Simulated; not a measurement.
Nb(OEt)5 (C10H25NbO5). Total charge 0; singlet. Geometry PBE-D4/def2-SVP.

```xyz
41

Nb   -0.3255   -0.1733   -0.1731
O    -0.2672   -1.5872   -1.4594
C     0.2091   -2.3940   -2.4963
C     1.1908   -1.6505   -3.3980
H     0.6875   -3.3094   -2.0715
H    -0.6640   -2.7475   -3.0939
H     1.5263   -2.3001   -4.2322
H     0.7170   -0.7441   -3.8240
H     2.0866   -1.3296   -2.8271
O    -0.1186    1.2425    1.1345
C     0.7643    1.7018    2.1214
C     0.1201    1.6885    3.5037
H     1.6687    1.0467    2.1125
H     1.0979    2.7361    1.8673
H     0.8314    2.0579    4.2709
H    -0.7816    2.3337    3.5288
H    -0.1843    0.6589    3.7811
O     1.3419   -0.8041    0.5997
C     2.0974   -1.9902    0.4815
C     1.3939   -3.1916    1.1030
H     2.3298   -2.1967   -0.5901
H     3.0756   -1.8197    0.9878
H     2.0285   -4.0993    1.0354
H     1.1716   -3.0030    2.1730
H     0.4361   -3.3972    0.5826
O    -1.9874   -0.7184    0.5927
C    -2.9348   -0.1356    1.4656
C    -3.9859    0.6598    0.7019
H    -3.4159   -0.9569    2.0442
H    -2.4062    0.5242    2.1928
H    -4.7382    1.0830    1.3988
H    -3.5174    1.4993    0.1482
H    -4.5131    0.0156   -0.0304
O    -0.3686    1.1713   -1.5448
C    -0.0961    2.5573   -1.5697
C     1.3786    2.8330   -1.8376
H    -0.7255    3.0149   -2.3670
H    -0.4009    3.0123   -0.5978
H     1.5720    3.9244   -1.8884
H     2.0082    2.4086   -1.0283
H     1.6978    2.3787   -2.7976
```

In the def2 sets Nb takes a core potential, while STO-3G treats all electrons; there is no spin–orbit coupling. B3LYP takes the VWN-RPA correlation. HSE06 is defined as in plane-wave codes, on full-range PBE exchange. Single mean-field runs in def2-TZVP are fitted with def2-universal-jkfit.

**Question.** Estimate the orbital energies around the gap (eV) with HF/STO-3G, r2SCAN-D4/def2-TZVP, B3LYP-D4/def2-TZVP, PBE0-D4/def2-SVP, HSE06-D4/def2-TZVP.

**Answer.** 
```
orbital  HF/STO-3G  r2SCAN-D4/def2-TZVP  B3LYP-D4/def2-TZVP  PBE0-D4/def2-SVP  HSE06-D4/def2-TZVP
 HOMO−9     -10.30                -7.82               -8.79             -8.98               -8.60
 HOMO−8      -9.99                -7.61               -8.58             -8.76               -8.38
 HOMO−7      -9.81                -7.48               -8.46             -8.65               -8.28
 HOMO−6      -9.35                -7.24               -8.20             -8.41               -8.03
 HOMO−5      -8.75                -6.73               -7.68             -7.84               -7.51
 HOMO−4      -8.36                -6.66               -7.62             -7.79               -7.45
 HOMO−3      -8.15                -6.59               -7.54             -7.72               -7.37
 HOMO−2      -8.08                -6.52               -7.47             -7.64               -7.30
 HOMO−1      -7.89                -6.38               -7.33             -7.50               -7.16
   HOMO      -7.67                -6.30               -7.25             -7.43               -7.08
   LUMO       6.15                -1.75               -1.29             -1.00               -1.46
 LUMO+1       6.24                -1.64               -1.18             -0.91               -1.35
 LUMO+2       7.35                -0.54               -0.13              0.20               -0.27
 LUMO+3       7.59                -0.39                0.02              0.36               -0.11
 LUMO+4      10.74                 0.45                0.44              1.03                0.34
 LUMO+5      12.58                 0.86                0.70              1.68                0.61
```

Timing: 5 timed runs behind this (inputs of 41 atoms) took 9.5 to 19 s of wall time each (median 12 s), on one NVIDIA H100 GPU, with 2 threads of AMD EPYC 7R13. Of these: PBE0-D4/def2-SVP single point, 11 s; r2SCAN-D4/def2-TZVP single point, 18 s; B3LYP-D4/def2-TZVP single point, 19 s. Launch command: `dft run in.yaml --threads 2 --pin off --events-out ev --progress --plain --max-ram 32768MiB --backend cuda --devices 0, --max-vram 18GiB`. Each time covers all that its run computed. The hosts and some GPUs were shared, and the program was a development build.
